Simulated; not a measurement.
Ionisation ladder of nitrogen, from N I to N III. Each ion is in the ground configuration listed by NIST, and IE = E(next ion) - E(this ion). Calculated with a radial shooting solver on a logarithmic mesh with Libxc functionals: non-relativistic Kohn-Sham, TPSS, spin-polarised, spherical densities, point nucleus; open shells are filled with parallel spins first; meta-GGA in the generalised Kohn-Sham scheme.

species  configuration  E (hartree)  IE, Delta-SCF (eV)  <r> HOMO (bohr)  IE, NIST (eV)       kind  error (eV)
N I       [He] 2s2 2p3    -54.61617              15.073             1.43         14.534       exp.      +0.539
N II      [He] 2s2 2p2    -54.06225              30.170             1.25         29.601  semi-emp.      +0.569
N III     [He] 2s2 2p1    -52.95351              47.497             1.13         47.445  semi-emp.      +0.051

Reference values: NIST Atomic Spectra Database (exp. = measured, semi-emp. = semi-empirical, theory = theoretical value adopted there). The ionisation energy per charge of the ion left behind rises most, in proportion, at N III ([He] 2s2 2p1), from 15.085 to 15.832 eV. Against the entries that are not theoretical the mean signed error is +1.9 % and the largest +3.7 %. Open shells are spherical and high-spin; term and fine-structure splittings are not resolved.

Timing: 4 timed runs behind this took 0.14 to 2.8 s of wall time each, on one thread (processor not recorded).
